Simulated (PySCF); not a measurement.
Species: trimethoxymethane, C4H10O3.
Atom-mapped SMILES: `[CH3:1][O:2][CH:3]([O:4][CH3:5])[O:6][CH3:7]` (hydrogens: H8, H9, H10 on C1; H11 on C3; H12, H13, H14 on C5; H15, H16, H17 on C7)

Computed with PySCF 2.14.0, PBE0-D3(BJ)/def2-SVP geometry optimisation, gas phase.

(1) What internal coordinates does the optimisation give?

Answers

(1) 
| bond | length (pm) | order |
| --- | --- | --- |
| C1–O2, O6–C7 | 140.0 | single |
| O2–C3 | 139.4 | single |
| C3–O4, C3–O6 | 137.2 | single |
| O4–C5 | 141.1 | single |
| C1–H8, C7–H15 | 110.7 | single |
| C1–H9 and 6 like bonds | 110.0 | single |
| C3–H11 | 111.4 | single |

Bonds in one row agree within 1 pm and their mean is given. Orders are formal, as drawn. A selection of angles:
| angle | degrees |
| --- | --- |
| O2–C1–H8 | 111.6 |
| O2–C1–H9 | 107.5 |
| H8–C1–H9 | 108.5 |
| H8–C1–H10 | 108.1 |
| C1–O2–C3 | 114.2 |
| O2–C3–O4 | 112.7 |
| O2–C3–O6 | 107.9 |
| O2–C3–H11 | 109.5 |
| O4–C3–O6 | 109.6 |
| O4–C3–H11 | 105.6 |
| O6–C3–H11 | 111.6 |
| C3–O4–C5 | 115.2 |

Torsions: C1–O2–C3–O4 -69° (synclinal); O2–C3–O4–C5 -64° (synclinal); O2–C3–O6–C7 -62° (synclinal). The mirror-image conformer, all signs reversed, is as good.

Of the pairs four or more bonds apart, O2···H16 is among the closest relative to their van der Waals radii: 2.49 Å, 92 % of the sum of Bondi's values. The C–O distances run from 1.371 Å (C3–O4, drawn single) to 1.411 Å (O4–C5, drawn single), a spread of 0.040 Å. O2 (ether oxygen) is bent (angle 114.2°).

Point group: C1 (no symmetry element, even within 0.4 Å). No PBE0-D3(BJ)/def2-SVP frequencies stand behind this structure, so it isn't proved a minimum. One conformer, not necessarily the lowest.

The run took 73 s of wall time on one thread, Arm Neoverse V1, no GPU, on a shared host. These figures are those of the optimisation.
